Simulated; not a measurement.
The numbers below are computed, except where a source is named.
Species: Al I. Configuration: [Ne] 3s2 3p1. Level of theory: scalar-relativistic Kohn-Sham, exchange-only B88, spin-polarised, spherical densities, finite nucleus; open shells are filled with parallel spins first; Fermi nuclear charge, rms radius 3.061 fm (a radial shooting solver on a logarithmic mesh with Libxc functionals).

Normalised radial functions P(r) = r R(r), r in bohr:

r         2p down    3p up
0.004398   0.0014   0.0003
0.005726   0.0023   0.0004
0.007397   0.0037   0.0007
0.009555   0.0061   0.0012
0.01244    0.0100   0.0019
0.01607    0.0163   0.0032
0.02076    0.0263   0.0051
0.02703    0.0427   0.0083
0.03492    0.0677   0.0131
0.04547    0.1072   0.0208
0.05874    0.1646   0.0319
0.07587    0.2471   0.0478
0.0988     0.3651   0.0705
0.1276     0.5148   0.0990
0.1662     0.7016   0.1339
0.2147     0.8984   0.1692
0.2773     1.0804   0.1982
0.3611     1.2072   0.2098
0.4664     1.2260   0.1900
0.6025     1.1200   0.1295
0.7845     0.8966   0.0218
1.013      0.6227  -0.1184
1.32       0.3550  -0.2792
1.705      0.1651  -0.4233
2.202      0.0586  -0.5228
2.867      0.0140  -0.5443
3.704      0.0022  -0.4816
4.784      0.0002  -0.3623
6.23       0.0000  -0.2240
8.047      0.0000  -0.1138
10.48      0.0000  -0.0434
13.54      0.0000  -0.0124

2p down: eigenvalue -68.591 eV, 0 radial nodes, <r> = 0.604 bohr, 90 % of the charge inside 1.02 bohr. 3p up: eigenvalue -2.487 eV, 1 radial node at r = 0.820 bohr, <r> = 3.54 bohr, 90 % of the charge inside 5.69 bohr.

Empty levels of this run are not shown, since the potential may be unsettled where no density lies.

Cost: the calculation behind this took 0.19 s of wall time on one thread (processor not recorded).
